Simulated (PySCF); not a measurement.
Match the calculated data to a structure.

All candidates are C8H13NSi.

| technique | computed result |
| --- | --- |
| 1H NMR | chemical shifts (computed TMS as zero) by class: 4.65 (3 H), 3.27 (1 H), 3.24 (1 H), 2.37 (1 H), 2.23 (1 H), 2.06 (1 H), 1.99 (3 H), 1.42 (1 H), 0.31 (1 H) ppm [GIAO PBE0/pcSseg-1] |
| NMR, other nuclei | isotropic shieldings of nuclei other than C and H, by class: 237 (1 N), 419 (1 Si) ppm [GIAO PBE0/pcSseg-1] |
| 13C NMR | chemical shifts (computed TMS as zero) by class: 88.2 (1 C), 85.6 (1 C), 83.2 (1 C), 76.1 (1 C), 58.9 (1 C), 31.7 (1 C), 25.0 (1 C), 4.7 (1 C) ppm [GIAO PBE0/pcSseg-1] |
| Dipole | 1.57 D [PBE0/pcSseg-1] |
| Rotational structure | rotational constants A, B, C: 1.655, 0.571, 0.452 GHz [GFN2-xTB] |

The electronic properties come from PySCF, for the isolated species, density fitting. Levels stand in brackets. The structure is a single GFN2-xTB conformer in the gas phase; no vibrational or solvent corrections. GFN2-xTB frequencies show an imaginary mode (21i cm⁻¹), so this geometry is no minimum at that level. NMR classes are plain means over equivalent atoms (diastereotopic ones count apart unless rotation or inversion swaps them), as if these changed places fast.

Question: Which candidate is it?
A. `C#CC[C@H](CC#CC)N[SiH3]`
B. `C/N=C/C1=C[SiH2][C@H]2C[C@@H]1C2`
C. `CC#C[C@]1(N2CC2)CC[SiH2]1`
D. `C#CC[Si@](C)(C#N)C(C)C`

Answer: A. It is `C#CC[C@H](CC#CC)N[SiH3]`. Numbering: `[CH:1]#[C:2][CH2:3][C@H:4]([CH2:5][C:6]#[C:7][CH3:8])[NH:9][SiH3:10]`. Its formula, C8H13NSi, gives 4 degrees of unsaturation: 0 rings and 4 π bonds in the structure found. 8 carbons fall into 8 classes; from least to most shielded: alkyne carbon [C2] (88.2 ppm), alkyne carbon [C7] (85.6 ppm), alkyne carbon [C6] (83.2 ppm), terminal alkyne carbon [C1] (76.1 ppm), sp3 carbon bound to nitrogen [C4] (58.9 ppm), propargylic carbon [C5] (31.7 ppm), propargylic carbon [C3] (25.0 ppm), propargylic carbon [C8] (4.7 ppm). Hydrogen classes from least to most shielded: 3 H on an SiH3 silicon, Si10 (4.65 ppm), 1 H on a propargylic carbon, C3 (3.27 ppm), 1 H on an sp3 carbon bound to nitrogen, C4 (3.24 ppm), 1 H on a propargylic carbon, C5 (2.37 ppm), 1 H on a propargylic carbon, C5 (2.23 ppm), 1 H on a propargylic carbon, C3 (2.06 ppm), 3 H on a propargylic carbon, C8 (1.99 ppm), 1 H on a terminal alkyne carbon, C1 (1.42 ppm), 1 H on a silicon-bound nitrogen, N9 (0.31 ppm). The other shieldings belong to: 237 ppm, silicon-bound nitrogen [N9]; 419 ppm, SiH3 silicon [Si10]. The optimised geometry has point group C1 and is an asymmetric top.

The others, at the same levels:
- `CC#C[C@]1(N2CC2)CC[SiH2]1` fails: it has 7 carbon classes against 8; its computed 13C shifts are 90.5 (1 C), 83.2 (1 C), 54.3 (1 C), 38.0 (1 C), 23.7 (2 C), 5.5 (1 C), 5.0 (1 C) ppm, 1H shifts are 4.85 (1 H), 4.69 (1 H), 2.43 (1 H), 2.41 (1 H), 1.98 (3 H), 1.90 (1 H), 1.52 (2 H), 1.51 (2 H), 1.34 (1 H) ppm and rotational constant A is 1.464 GHz (against 1.655 GHz).
- `C/N=C/C1=C[SiH2][C@H]2C[C@@H]1C2` fails: it has 7 carbon classes against 8; its computed 13C shifts are 173.6 (1 C), 165.1 (1 C), 125.0 (1 C), 52.1 (1 C), 40.9 (1 C), 37.1 (2 C), 17.4 (1 C) ppm, 1H shifts are 7.69 (1 H), 7.39 (1 H), 4.62 (2 H), 3.85 (3 H), 2.72 (2 H), 2.59 (1 H), 1.89 (1 H), 1.72 (2 H) ppm and rotational constant A is 2.462 GHz (against 1.655 GHz).
- `C#CC[Si@](C)(C#N)C(C)C` fails: its computed 13C shifts are 126.1 (1 C), 83.4 (1 C), 75.1 (1 C), 19.1 (1 C), 18.8 (1 C), 17.2 (1 C), 5.3 (1 C), -4.8 (1 C) ppm, 1H shifts are 2.09 (1 H), 1.88 (1 H), 1.40 (1 H), 1.30 (1 H), 1.22 (3 H), 1.18 (3 H), 0.48 (3 H) ppm and rotational constant A is 1.284 GHz (against 1.655 GHz).

Each candidate is one conformer, not necessarily the lowest. The conformers computed, where there is a choice (atom-mapped SMILES and torsion angles):
- `[CH:1]#[C:2][CH2:3][C@H:4]([CH2:5][C:6]#[C:7][CH3:8])[NH:9][SiH3:10]`: C2–C3–C4–C5 -174°, C3–C4–C5–C6 63°, C3–C4–N9–Si10 43°
- `[CH3:1][C:2]#[C:3][C@:4]1([N:5]2[CH2:6][CH2:7]2)[CH2:8][CH2:9][SiH2:10]1`: C3–C4–N5–C6 -42°
- `[CH:1]#[C:2][CH2:3][Si@:4]([CH3:5])([C:6]#[N:7])[CH:8]([CH3:9])[CH3:10]`: C2–C3–Si4–C5 -67°, C3–Si4–C8–C9 177°

The conformers of `C/N=C/C1=C[SiH2][C@H]2C[C@@H]1C2` aren't listed.

Run times: 4 timed runs behind this (PBE0/pcSseg-1 NMR shielding; inputs of 23 atoms) took 86 s to 2.7 min of wall time each, on one thread of various Arm Neoverse and Intel Xeon processors. The hosts were shared with other jobs.
